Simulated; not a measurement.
Values are calculated unless marked as measured or tabulated.
The dubnium ion Db+ inside a hard spherical wall (all orbitals vanish at R), configuration held at [Rn] 5f14 6d2 7s2 and not refilled when levels cross. Code: a radial shooting solver on a logarithmic mesh with Libxc functionals. Model: scalar-relativistic Kohn-Sham, PBEsol, spin-polarised, spherical densities, point nucleus; open shells are filled with parallel spins first (spin-orbit coupling, left out, can overturn this in heavy ions). Eigenvalues in eV for spin up, with the zero of energy where the potential of the charges vanishes at infinity; a dash marks a level that is unbound or too diffuse for the functional's potential to be trusted. A positive occupied level is held by the wall or, in an anion where self-interaction has pushed it up, behind a barrier. The pressure on the wall is -dE/dV.

R (bohr)  E (hartree)  kinetic (hartree)    e(6p)    e(5f)    e(7s)    e(6d)  e(7p, empty)  e(7d, empty)  pressure (GPa)
free      -39510.3974          50209.606  -45.943  -32.263  -13.935  -11.182        -6.830             -               0
20        -39510.3974          50209.606  -45.943  -32.263  -13.935  -11.182        -6.830             -        < 0.0001
12        -39510.3974          50209.606  -45.943  -32.263  -13.935  -11.182        -6.828        -1.857        < 0.0001
10        -39510.3974          50209.607  -45.940  -32.260  -13.933  -11.180        -6.808        -1.373         0.00135
6         -39510.3749          50209.813  -45.321  -31.609  -13.353  -10.616        -5.154         5.143            2.23
4         -39509.9422          50212.249  -41.181  -27.041   -6.930   -5.953         7.186        29.271             102
3.5       -39509.3943          50214.923  -38.256  -23.698   -0.406   -1.946        18.207        46.649             313
3         -39508.0275          50221.331  -32.834  -17.569   13.665    6.044        40.030        77.733            1120
2         -39490.7545          50293.616   12.315   24.528   137.42   71.659        202.29        277.35           28500

Time and hardware: 9 timed runs behind this needed 0.37 to 0.44 s of wall time each (median 0.4 s), on one thread (processor not recorded).
